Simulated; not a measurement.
Reaction (formal exchange of groups at the Sb–C bond): `C[CH2][SbH2]` + `CCNN` → `CC[NH][SbH2]` + `CCN`

Gas-phase electronic energies from the program, PBE0-D4/def2-TZVP geometries. CCSD(T)/CBS adds triple-zeta CCSD(T) − MP2 to the extrapolated MP2 energy (def2 sets, frozen cores). DFT in def2-TZVPP. B3LYP here is the variant with VWN-RPA as its local correlation; programs differ in this. Elements past krypton have def2 core potentials. For Sb outer-core shells are correlated without core-valence functions, which leaves a few kJ/mol of doubt a bond. One conformer a species, not always the lowest.

| level | ΔE (kJ/mol) |
| --- | --- |
| PBE-D4 | -89.9 |
| B2PLYP | -99.1 |
| B3LYP | -96.2 |
| MP2/def2-QZVPP | -102.4 |

(1) What does CCSD(T)/CBS give? (An estimate is asked.)

Largest T1 diagnostic among the species: 0.012.

Answers

(1) The calculation gave: -98.3 kJ/mol. The listed levels differ from it by 8.4, -0.8, 2.1, -4.1 kJ/mol.

CCSD(T)/CBS has its own doubt, a few kJ/mol and more with outer-core shells, so smaller differences from it don't rank the levels.

Wall-clock times of runs on species here (10 to 12 atoms): PBE-D4/def2-TZVPP single point (4 runs), 1 to 3.6 s each; CCSD(T)/def2-TZVPP single point (4 runs), 19 s to 4.7 min each. They ran on 2 to 4 threads of AMD EPYC 9R45 or Arm Neoverse V1 (where recorded). Some hosts were shared with other jobs. The program was a development build.
